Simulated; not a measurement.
Start from `CC[SiH2][SnH3]` and change one atom or group to get `CC[SiH2]O`.

PBE0-D4/def2-TZVP geometries, multiplicity 1. Each molecule was computed in one conformer, which needn't be the lowest.

Elements past krypton have def2 core potentials.

```tsv
property	`CC[SiH2][SnH3]`
HOMO–LUMO gap (ωB97M-V/def2-TZVPP) / eV	11.17
HOMO energy (PBE0/def2-TZVPP) / eV	-7.63
HOMO energy (PBE/def2-TZVPP) / eV	-6.59
LUMO energy (B3LYP/def2-TZVPP) / eV	-0.20
HOMO–LUMO gap (B3LYP/def2-TZVPP) / eV	7.25
size of the dipole moment (B3LYP/def2-TZVPP) / D	1.39
```

**Question.** What does the change do to each property? (Best estimate.)

**Answer.** Computed: 
| property | `CC[SiH2]O` | shift |
| --- | --- | --- |
| HOMO–LUMO gap (ωB97M-V/def2-TZVPP) / eV | 12.26 | 1.09 |
| HOMO energy (PBE0/def2-TZVPP) / eV | -8.05 | -0.42 |
| HOMO energy (PBE/def2-TZVPP) / eV | -6.67 | -0.08 |
| LUMO energy (B3LYP/def2-TZVPP) / eV | 0.07 | 0.27 |
| HOMO–LUMO gap (B3LYP/def2-TZVPP) / eV | 7.93 | 0.68 |
| size of the dipole moment (B3LYP/def2-TZVPP) / D | 1.58 | 0.19 |

With PBE0 the HOMO falls by 0.42 eV and the LUMO rises by 0.37 eV, so the gap widens by about 0.79 eV. PBE moves the HOMO by -0.08 eV and ωB97M-V by -0.68 eV. Dipoles are sizes alone; their direction can turn.

B3LYP here is the variant with VWN-RPA as its local correlation; programs differ in this.

Positive LUMOs are unbound, so they and the gaps depend on the basis.

Wall times of runs on species here (12 to 14 atoms): PBE0-D4/def2-TZVPP single point (2 runs), 1.3 to 1.6 s each on 2 to 4 threads, plus one NVIDIA H100 GPU for one of the runs; PBE0-D4/def2-TZVP vibrational analysis, 65 s on 4 threads. They ran on AMD EPYC 7R13 or Intel Xeon Platinum 8581C. The hosts and some GPUs were shared with other jobs. The program was a development build.
